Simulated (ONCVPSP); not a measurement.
**Plane-wave convergence, ONCV potential for polonium**

| Property | Result |
| --- | --- |
| Element | Po |
| Generator | ONCVPSP 4.0.1 |
| Type | optimised norm-conserving Vanderbilt (ONCV) |
| Functional | PW91 |
| Relativity | scalar-relativistic |
| Frozen core | [Kr] 4d10 4f14 |
| Valence charge | 24 |
| Reference configuration | 5s2 5p6 5d10 6s2 6p2 (charge +2) |
| Partial waves | 5s+6s: rc 1.40 bohr, ncon 4, nbas 8, qcut 8.8 1/bohr, 3 projectors, debl 3 Ha; 5p+6p: rc 1.30 bohr, ncon 4, nbas 8, qcut 8.4 1/bohr, 3 projectors, debl 3.2 Ha; 5d: rc 1.80 bohr, ncon 5, nbas 8, qcut 9.1 1/bohr, 2 projectors, debl 3.4 Ha |
| Local potential | polynomial inside 1.10 bohr (lpopt 5, dvloc0 6 Ha) |
| Core correction | Teter function, fcfact 5, rcfact 1.1 |

Problem. For each optimised wave give the share of its norm inside rc, the residual kinetic energy above qcut (Ha) and the cutoffs (Ha) for errors of 10, 1, 0.1 and 0.01 mHa per electron.

Solution.

```
         wave  norm inside rc  residual KE  10 mHa  1 mHa  0.1 mHa  0.01 mHa
           5s           0.977      1.0e-05    23.4   29.7     34.3      39.9
           6s           0.159      4.1e-05    23.7   31.1     36.7      72.7
s projector 3           0.046      3.8e-05    21.7   30.4     36.6      52.1
           5p           0.893      2.6e-04    15.1   29.7     72.3     124.3
           6p           0.057      1.9e-04    13.6   27.8     39.5     123.4
p projector 3           0.032      3.2e-04    14.2   29.9     40.9      92.6
           5d           0.917      2.3e-07    22.9   28.5     32.9      36.7
d projector 2           0.092      9.0e-07    20.4   26.7     32.3      37.1
```

The occupied waves need 31 Ha and 72 Ha for 1 and 0.1 mHa.

Time and hardware: the ONCVPSP run behind this needed 6.4 s of wall time on one thread (processor not recorded).
